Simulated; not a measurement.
Harmonic frequencies (cm⁻¹) at PBE0-D4/def2-TZVP from the program: 91, 124, 241, 343, 385, 473, 496, 612, 630, 645, 681, 711, 827, 831, 927, 990, 1029, 1122, 1295, 1336, 1475, 2068, 2245, 2277, 3111, 3152, 3233.

Problem. Which molecule is it?
A. `C=C=C1[SiH2]C1F`
B. `C[SiH](Cl)[SnH3]`
C. `C=N[SiH2]O[SiH3]`
D. `BB(O)N=C`

Solution. A.

Wall-clock times of runs on species here: PBE0-D4/def2-TZVP vibrational analysis (4 runs), 71 s to 3.2 min each. They ran on 2 to 4 threads of various AMD EPYC and Arm Neoverse processors (where recorded). Some shared hosts; development build.
